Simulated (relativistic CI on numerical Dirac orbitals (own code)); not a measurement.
**Ac XI: sensitivity of the levels to the model**

Base calculation: Dirac-Coulomb-Breit CI, orbitals from a KLI potential per configuration, a model potential for QED, unscaled Slater integrals.

Configurations in the expansion (outside the closed core [Xe] 4f14): 5d10.6s, 5d10.6p, 5d10.6d, 5d10.5f, 5d9.6s2, 5d10.6f, 5d9.6s.5f, 5d10.6g, 5d10.7s, 5d9.6s.6p, 5d10.7p, 5d9.6s.5g. Double excitations out of closed p, d and f shells are left out; levels of such configurations are missing from the list, as are those of other unlisted configurations, and high levels can miss mixing partners.

Variants: (1) valence Slater integrals scaled by 0.9; (2) one mean potential for all configurations. Shifts of the energy above 5d10.6s 2S_1/2, in cm⁻¹, for the lowest level and the first level of each name with at least 55 % of one term (blank where a level changes its place among those of its configuration and J or its character, or is not in the variant):

| Level | Base | Δ(1) | Δ(2) |
| --- | --- | --- | --- |
| 5d10.6s 2S_1/2 | 0 | 0 | 0 |
| 5d10.6p 2P°_1/2 | 147678 | +973 | +64 |
| 5d10.6p 2P°_3/2 | 230909 | +850 | +28 |
| 5d10.5f 2F°_5/2 | 300938 | +103 | +703 |
| 5d10.5f 2F°_7/2 | 305428 | +104 | +641 |
| 5d9.6s2 2D_5/2 | 426143 | +147 | +1037 |
| 5d10.6d 2D_3/2 | 451315 | +177 | +341 |
| 5d10.6d 2D_5/2 | 465646 | -83 | +358 |
| 5d9.6s2 2D_3/2 | 478663 | -177 | +1375 |
| 5d10.7s 2S_1/2 | 561023 | 0 | +753 |
| 5d9.6s.6p 4F°_3/2 | 601035 | +2342 | +2300 |
| 5d9.6s.6p 4D°_1/2 | 620083 | +851 | +2206 |
| 5d10.7p 2P°_1/2 | 626277 | +260 | +900 |
| 5d9.6s.6p 4F°_9/2 | 632468 | +1897 | +2615 |
| 5d9.6s.6p 4D°_7/2 | 644846 | +637 | +2520 |
| 5d9.6s.6p 2P°_1/2 | 646406 | +551 | +2684 |
| 5d10.7p 2P°_3/2 | 660251 | +325 | +935 |
| 5d9.6s.6p 2F°_7/2 | 678181 | -2769 | +2124 |
| 5d9.6s.5f 4P°_3/2 | 687813 | +2998 | +404 |
| 5d9.6s.5f 4P°_5/2 | 698267 | +2660 | -13 |
| 5d9.6s.5f 4H°_13/2 | 701762 | +2171 | +228 |
| 5d9.6s.5f 2P°_1/2 | 701789 |  |  |

At this charge transitions that keep the count of f electrons are usually good to a few per cent. Levels and lines within the n = 5 or 6 shells can be off by up to 10 % or somewhat more, and those that change n by about 2 %, since core polarisation is missing. Levels that differ in their count of f electrons can be misplaced by several ten thousand cm⁻¹, since the correlation energy of f electrons is missing or only estimated; rates across such gaps can be off by orders of magnitude.

Ionisation energy from one configuration of each of the two ions, the ground ones as tabulated or assumed: base 160.112 eV. The NIST ASD value (theoretical) is 161.1 ± 2.4 eV.

LS names give the leading component of a level, which can be under half, so a name can repeat, a term be missing and a line seem to break the LS rules.

Time and hardware: 3 timed runs behind this needed 0.4 to 1.3 s of wall time each, on one thread of Intel Xeon Platinum 8375C (Ice Lake). The hosts were shared with other jobs.
